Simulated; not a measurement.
C₂H₇BSi, SMILES `[SiH3]B1CC1`, relaxed with RKS PBE-D4/def2-SVP from a rough embedded geometry. The force threshold is 0.03 eV/Å; the program also tests the step.

Total charge 0; spin multiplicity 1.

Start:

```xyz
11

Si    1.244   -1.404    0.390
B     0.039   -0.019    0.005
C    -0.792    1.287    0.382
C    -1.034    0.732   -0.999
H     2.457   -1.338   -0.504
H     1.748   -1.310    1.818
H     0.617   -2.747    0.235
H    -0.240    2.173    0.484
H    -1.687    1.072    1.116
H    -0.451    1.342   -1.756
H    -1.900    0.212   -1.171
```

(1) How much energy does the relaxation release, and in how many steps? (Estimate.)

(2) Which bonds change most? (Estimate.)

(3) Give the relaxed structure. (Best estimate.)

Results:

(1) The program gave: 63.76 kJ/mol, in 5 steps.

(2) The program gave: Si1–B2 from 1.876 to 1.986 Å; B2–C4 from 1.650 to 1.549 Å; C4–H11 from 1.025 to 1.105 Å; C3–H9 from 1.177 to 1.105 Å.

(3) The program gave:
```xyz
11

Si    1.278   -1.425    0.442
B    -0.017    0.029    0.051
C    -0.823    1.296    0.421
C    -0.956    0.698   -0.984
H     2.438   -1.293   -0.514
H     1.832   -1.449    1.842
H     0.627   -2.759    0.176
H    -0.291    2.257    0.541
H    -1.676    1.203    1.117
H    -0.510    1.244   -1.835
H    -1.902    0.198   -1.257
```
